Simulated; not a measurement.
Species: the dubnium ion Db3+. Configuration: [Rn] 5f14 6d(up 1, down 1) 7s(up 0, down 0) (spins set by hand, not the high-spin state). All-electron calculation, scalar-relativistic Kohn-Sham, r2SCAN, spin-polarised, spherical densities, finite nucleus; meta-GGA in the generalised Kohn-Sham scheme; Fermi nuclear charge, rms radius 5.96 fm (estimated from 0.836 A^(1/3) + 0.57 fm). Program: a radial shooting solver on a logarithmic mesh with Libxc functionals.

Unscreened Slater integrals over Kohn-Sham orbitals (eV). They are taken over the spin-up orbitals. Empty in this configuration: 7s.

\begin{tabular}{lr}
integral & value \\ \hline
F0(6d,6d) & 12.000 \\
F2(6d,6d) & 6.4149 \\
F4(6d,6d) & 4.2849 \\
F0(6d,5f) & 14.948 \\
F2(6d,5f) & 4.4910 \\
F4(6d,5f) & 2.2684 \\
G1(6d,5f) & 1.9315 \\
G3(6d,5f) & 1.5872 \\
G5(6d,5f) & 1.2366 \\
F0(6d,6p) & 13.888 \\
F2(6d,6p) & 6.6967 \\
G1(6d,6p) & 7.3951 \\
G3(6d,6p) & 4.6461 \\
F0(6d,6s) & 14.562 \\
G2(6d,6s) & 3.4559 \\
F0(6d,7s) & 10.198 \\
G2(6d,7s) & 3.7881 \\
F0(5f,5f) & 27.620 \\
F2(5f,5f) & 13.850 \\
F4(5f,5f) & 9.1208 \\
F6(5f,5f) & 6.7305 \\
F0(5f,6p) & 20.357 \\
F2(5f,6p) & 8.4696 \\
G2(5f,6p) & 4.7770 \\
G4(5f,6p) & 3.6451 \\
F0(5f,6s) & 23.939 \\
G3(5f,6s) & 6.8283 \\
F0(5f,7s) & 11.684 \\
G3(5f,7s) & 0.63051 \\
F0(6p,6p) & 17.550 \\
F2(6p,6p) & 9.6238 \\
F0(6p,6s) & 19.285 \\
G1(6p,6s) & 11.611 \\
F0(6p,7s) & 11.096 \\
G1(6p,7s) & 1.3359 \\
F0(6s,6s) & 21.974 \\
F0(6s,7s) & 11.428 \\
G0(6s,7s) & 0.52758 \\
F0(7s,7s) & 9.2312 \\
\end{tabular}

Derived for the open shells (J is the average intra-shell exchange parameter used in DFT+U). 6d: Racah B = F2/49 - 5 F4/441 = 0.08233 eV, C = 35 F4/441 = 0.3401 eV, C/B = 4.13, F4/F2 = 0.668, J = (F2 + F4)/14 = 0.7643 eV.

Time and hardware: the calculation behind this needed 0.37 s on one thread (processor not recorded).
